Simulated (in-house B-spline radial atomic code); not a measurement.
Spin-orbit splittings of orbital energies (j = l + 1/2 less j = l - 1/2) and ratios of mean radii (lower j over upper j) along the 48-electron series, configuration [Kr] 4d10 4f2. Computed with a B-spline radial code for spherical atoms: Dirac-Hartree-Fock, average of the configuration, finite nuclei.

For ions that NIST doesn't list, the configuration is carried over from the isoelectronic series.

```tsv
ion	Z	splitting of 4f (eV)	radius ratio of 4f	splitting of 4p (eV)	radius ratio of 4p	splitting of 4d (eV)	radius ratio of 4d
Mt61+	109	40.711	0.98325	736.58	0.87017	130.57	0.96545
Ds62+	110	42.79	0.98291	778.63	0.86685	136.79	0.9648
Rg63+	111	44.945	0.98256	822.99	0.86343	143.24	0.96413
Cn64+	112	?	?	?	?	?	?
Fl66+	114	?	?	?	?	?	?
Mc67+	115	54.368	0.98113	1026.04	0.84874	171.39	0.96139
Lv68+	116	56.932	0.98076	1084.01	0.84479	179.04	0.96069
Ts69+	117	59.584	0.98039	1145.25	0.84072	186.95	0.95997
Og70+	118	62.325	0.98001	1209.96	0.83652	195.13	0.95925
```

Fill in the row of Cn64+.

splitting of 4f (eV): 47.179; radius ratio of 4f: 0.98221; splitting of 4p (eV): 869.75; radius ratio of 4p: 0.85991; splitting of 4d (eV): 149.92; radius ratio of 4d: 0.96346.

Fill in the row of Fl66+.

splitting of 4f (eV): 51.889; radius ratio of 4f: 0.98149; splitting of 4p (eV): 971.1; radius ratio of 4p: 0.85257; splitting of 4d (eV): 163.99; radius ratio of 4d: 0.96209.

With what power of Z does the column «splitting of 4f (eV)» change over this range?

A fit of the logarithm of its size against log Z from Z = 109 to 118 has slope 5.37. An unscreened hydrogenic electron would give 4 at low Z; screening makes the apparent power larger near the neutral end, and relativity raises it again at high Z.

Cost: 9 timed runs behind this needed 0.51 to 1.4 s of wall time each (median 0.9 s), on one thread (processor not recorded).
